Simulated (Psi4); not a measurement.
The Psi4 input:
```
memory 2 GB

molecule mol {
0 2
O     1.100602    0.246238   -0.401638
C     0.040807    0.357824    0.205885
H    -0.136440    1.236323    0.851899
C    -1.013430   -0.577298    0.147867
H    -1.923061   -0.430955    0.701326
H    -0.909579   -1.458429   -0.462633
}

set {
  basis 6-31g**
  reference uks
  scf_type pk
  puream true
  d_convergence 1e-8
  dft_radial_points 99
  dft_spherical_points 590
}

energy('pbe')
print_variables()
```

Q: What does this run give for the number of basis functions, dipole moment?

A: 
number of basis functions: 57
dipole moment: 2.64 D

These values belong to the state on which the SCF converged, which isn't shown to be the lowest.

Q: Roughly what does it cost on one core?

A: around 12 core-seconds (rough).
